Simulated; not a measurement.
Q: All-electron atom: the plutonium ion Pu74+ in [Ar] 3d2 (the NIST ground configuration). Calculated with a radial shooting solver on a logarithmic mesh with Libxc functionals: Dirac Kohn-Sham, PBEsol, spin-unpolarised, spherical densities, finite nucleus; open shells fill j = l - 1/2 first; Fermi nuclear charge, rms radius 5.8948 fm.

Spin-orbit splittings of the eigenvalues, e(l+1/2) - e(l-1/2), with zeta = 2 splitting/(2l+1) and mean radii in bohr:

shell  occ.  splitting (eV)  zeta (eV)  <r> j=l-1/2  <r> j=l+1/2
2p        6            4314       2876      0.04385      0.05413
3p        6            1129      752.8       0.1265       0.1425
3d        2               ?          ?       0.1213       0.1260

Estimate the 3d splitting.

A: 239.8 eV (zeta = 95.93 eV).

The run behind this took 0.07 s of wall time on one thread (processor not recorded).
